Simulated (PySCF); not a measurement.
Calibrating a computed gas-phase acidity (ΔG)

Computed at ωB97X-D3(BJ)/ma-def2-TZVP // PBE0-D3(BJ)/ma-def2-SVP with PySCF (density fitting, grid level 2). ωB97X-D3(BJ) is ωB97X-V with D3(BJ) in place of VV10. Thermal corrections: PBE0-D3(BJ)/ma-def2-SVP frequencies, unscaled, ideal gas at 298.15 K and 1 bar, quasi-RRHO entropy.

| molecule | computed / kJ/mol | measured / kJ/mol |
| --- | --- | --- |
| bromoform, `BrC(Br)Br` (CHBr3) | 1463 | 1431 |
| chloroform, `ClC(Cl)Cl` (CHCl3) | 1487 | 1464 |
| dibromomethane, `BrCBr` (CH2Br2) | 1530 | 1512 |
| allyl bromide, `C=CCBr` (C3H5Br) | 1560 | ? |
| chlorofluoromethane, `FCCl` (CH2ClF) | 1589 | 1576 |
| methyl bromide, `CBr` (CH3Br) | 1620 | 1622 |

**Question.** Fit a straight line to the complete rows and predict the measured value of allyl bromide, `C=CCBr` (C3H5Br).

**Answer.** measured = -296.3 + 1.182·computed (5 points, rms 3 kJ/mol, correlation 0.999). At 1560 this gives 1548 kJ/mol; the measured value is 1540 kJ/mol, so the fit is off by 8.

Measured values: NIST Chemistry WebBook, evaluated or the median of agreeing entries.

bromoform: the gap is larger than usual, and may come from another state, site, conformer or species, from the functional or basis, or from an outlying measurement.

(allyl bromide) Run with `OMP_NUM_THREADS=1 python redox_run.py task.json out` on 1 thread of AMD EPYC 7R43 64-Core, a shared host. Structures, frequencies and single points: 5.6 min of wall time.
